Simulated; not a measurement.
System: BHSCl, charge 0, doublet. BHSCl (SMILES [B](Cl)S, doublet).
B3LYP-D3(BJ)/def2-TZVP minimum from the program:
```xyz
4

B      0.0672     0.5985    -0.3118
Cl    -1.5367    -0.0484    -0.3380
S      1.4640    -0.1835     0.4478
H      2.3643     0.7672     0.1407
```
Charge 0, spin multiplicity 2.

Atomisation energy term by term, kcal/mol (programs: the program). Open shells are spin-unrestricted; no spin-orbit coupling. Correlated methods leave the cores frozen. Rows without X2C or -DK are non-relativistic. CBS(X,Y): correlation extrapolated as X^-3, Hartree-Fock from the larger set. A bracket is a step between two methods taken in the basis named. 'core' is core correlation in cc-pwCVTZ (1s frozen past Ne), 'X2C' scalar relativity in cc-pVTZ-DK, both at CCSD(T). For partners of very few electrons the exact lower level stands in for a higher one.

```csv
term,basis,kcal/mol
Hartree-Fock,cc-pV(Q+d)Z,206.71
CCSD correlation,"CBS(cc-pV(T+d)Z,cc-pV(Q+d)Z)",64.98
(T),"CBS(cc-pV(T+d)Z,cc-pV(Q+d)Z)",7.69
CCSDT(Q) - CCSD(T),cc-pV(D+d)Z,0.55
core correlation,cc-pwCVTZ,1.55
scalar relativity,"X2C, cc-pVTZ-DK",-0.64
minus zero-point energy,"B3LYP-D3(BJ)/def2-TZVP, harmonic",-8.32
sum: D0,,272.5
```
